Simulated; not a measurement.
A set of 12 reactions (atomization), with CCSD(T)/CBS values in kJ/mol:

| reaction | ΔE |
| --- | --- |
| `C=C(F)B(F)P` → B• + 2 C• + 2 F• + 4 H• + P• | 3923.9 |
| `F[CH]1[SiH2][SnH2]1` → C• + F• + 5 H• + Si• + Sn• | 2617.6 |
| `CC(F)SS` → 2 C• + F• + 5 H• + 2 S• | 3527.4 |
| `[OH][Al]([Cl])[CH2][SiH3]` → Al• + C• + Cl• + 6 H• + O• + Si• | 3855.4 |
| `C[O][AlH][N](C)C` → Al• + 3 C• + 10 H• + N• + O• | 5963.9 |
| `FC(Cl)CI` → 2 C• + Cl• + F• + 3 H• + I• | 2753.4 |
| `FC1=CC(F)CC1` → 5 C• + 2 F• + 6 H• | 5610.0 |
| `NB(O)[SiH2]Cl` → B• + Cl• + 5 H• + N• + O• + Si• | 3634.6 |
| `N[AsH][GaH2]` → As• + Ga• + 5 H• + N• | 2062.9 |
| `BC1(F)CC1` → B• + 3 C• + F• + 6 H• | 4323.9 |
| `C=C(O)C(=N)O` → 3 C• + 5 H• + N• + 2 O• | 4632.8 |
| `CC(=O)OC(C)(C)C` → 6 C• + 12 H• + 2 O• | 8272.0 |

Gas-phase electronic energies from the program, PBE0-D4/def2-TZVP geometries. CCSD(T)/CBS is the MP2 limit (def2-TZVPP, def2-QZVPP) plus CCSD(T) − MP2 in def2-TZVPP, frozen cores. This one scheme is used for every species, atoms too. For atomizations the MP2-based limit and the directly extrapolated one differ by several kJ/mol either way, and by 10 to 25 for some Ge, Se and Sn compounds, so smaller differences from it don't rank the levels. DFT in def2-TZVPP. B3LYP here is the variant with VWN-RPA as its local correlation; programs differ in this. HSE06 is defined as in plane-wave codes. No spin–orbit coupling; open shells (•) take unrestricted orbitals. Spin–orbit coupling would lower the free atoms: a little for Al, B, C, Cl, F, O, S, Si; clearly for Ga; strongly for I, Sn. Elements past krypton have def2 core potentials. Bonds to As, Ga, I, Sn are less sure, by a few kJ/mol each and by 10 to 20 or more in all where they break to atoms, as the def2 sets lack core-valence functions. Scalar relativity is left out up to krypton. Each species was taken in one conformer, which may not be the lowest.

(1) Give the mean, mean absolute and largest difference (level minus CCSD(T)/CBS, kJ/mol) for: BLYP-D4, r2SCAN-D4, B3LYP-D4, r2SCAN0-D4, HSE06-D4, ωB97X-V, BLYP, r2SCANh, HSE06, LC-ωPBE, HF/def2-SVP, MP2/def2-TZVPP, SCS-MP2/def2-TZVPP, HF/CBS(def2). (An estimate is asked.)

The largest T1 diagnostic in the set is 0.018, for Al• (customary mark 0.045).

CCSD(T)/CBS is a level of theory with its own doubt, and the functionals carry their triple-zeta basis error, so these figures describe this set and don't rank the functionals.

## Answers

(1) The program gave:
```csv
level,mean,mean absolute,largest
BLYP-D4,1.0,22.8,-64.4
r2SCAN-D4,19.8,22.3,51.6
B3LYP-D4,-0.8,16.5,-38.1
r2SCAN0-D4,-54.4,54.4,-97.0
HSE06-D4,23.3,39.7,89.1
ωB97X-V,17.5,18.7,39.9
BLYP,-51.6,55.1,-116.7
r2SCANh,-17.2,22.5,-42.0
HSE06,4.5,35.7,68.4
LC-ωPBE,-5.2,27.1,51.4
HF/def2-SVP,-1167.7,1167.7,-2076.5
MP2/def2-TZVPP,-33.8,36.1,-77.7
SCS-MP2/def2-TZVPP,-64.5,64.5,-104.7
HF/CBS(def2),-1192.4,1192.4,-2182.6
```

Wall-clock times of runs on species here (8 to 20 atoms): BLYP-D4/def2-TZVPP single point (12 runs), 1.6 to 5.5 s each on 2 to 4 threads, plus one NVIDIA H100 GPU for 2 of the runs; PBE0-D4/def2-TZVPP single point (12 runs), 2 to 7 s each on 2 to 4 threads, plus one NVIDIA H100 GPU for 2 of the runs; B3LYP-D4/def2-TZVPP single point (12 runs), 3.1 to 12 s each on 2 to 4 threads, plus one NVIDIA H100 GPU for 2 of the runs; wB97X-V/def2-TZVPP single point (12 runs), 2.6 to 18 s each on 2 to 4 threads, plus one NVIDIA H100 GPU for 2 of the runs; PBE0-D4/def2-TZVP relaxation (12 runs), 13 to 88 s each on 2 to 4 threads, plus one NVIDIA H100 GPU for 2 of the runs; PBE0-D4/def2-TZVP vibrational analysis (11 runs), 84 s to 7.9 min each on 2 to 4 threads, plus one NVIDIA H100 GPU for one of the runs. They ran on various AMD EPYC, Arm Neoverse and Intel Xeon processors. The hosts and some GPUs were shared, and the program was a development build.
